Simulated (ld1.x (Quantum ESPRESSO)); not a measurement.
Plane-wave convergence, TM potential for Fr (Z = 87)

```
Element                 : Fr
Generator               : ld1.x (Quantum ESPRESSO) 7.5
Type                    : norm-conserving Troullier–Martins (Kleinman–Bylander form)
Functional              : LDA (PZ)
Relativity              : scalar-relativistic
Frozen core             : [Xe] 4f14 5d10 6s2
Valence charge          : 7
Reference configuration : 6p6 6d1 7s0 7p0
Partial waves           : 7s (bound, empty): rc 4.00 bohr; 6d (bound): rc 4.20 bohr; 6p (bound): rc 3.15 bohr
Local potential         : the p channel
Core correction         : Bessel-smoothed model core inside 2.75 bohr
```

The pseudo-atom Hamiltonian at the reference potential is diagonalised in spherical Bessel functions j_l(qr) that vanish at 20 bohr, with q² up to the cutoff. All-electron valence levels (Ry): 7s -0.1933, 6d -0.0481, 6p -0.9436, 7p -0.0719.

Task: How do the lowest levels (Ry) of each channel move with the cutoff, and are there ghosts?

Result:

```tsv
cutoff (Ry)	s #1	s #2	s #3	d #1	p #1	p #2	f #1	f #2	Σ f·Δε (mRy)
8	-0.5584	-0.1932	-0.0208	-0.0475	-0.9423	-0.0727	0.0497	0.1652	7.5
10	-0.5595	-0.1933	-0.0208	-0.0475	-0.9426	-0.0727	0.0497	0.1652	5.8
12	-0.5610	-0.1933	-0.0208	-0.0475	-0.9432	-0.0727	0.0497	0.1652	2.2
15	-0.5615	-0.1933	-0.0208	-0.0475	-0.9435	-0.0727	0.0497	0.1652	0.2
18	-0.5615	-0.1933	-0.0208	-0.0475	-0.9435	-0.0727	0.0497	0.1652	0.1
21	-0.5615	-0.1933	-0.0208	-0.0475	-0.9435	-0.0727	0.0497	0.1652	0.1
400	-0.5616	-0.1933	-0.0208	-0.0475	-0.9436	-0.0727	0.0497	0.1652	0.0
```

Result: ghost state, extra bound levels that the all-electron valence spectrum of the same l lacks: s at -7.6 eV (a true bound ghost makes a file unfit for plane-wave use); 10 mRy is reached at 8 Ry and 1 mRy at 15 Ry.

2 of 8 tests not solved or not reliable.

Run time: the run behind this took 2.9 s (wall time) on one thread (processor not recorded).
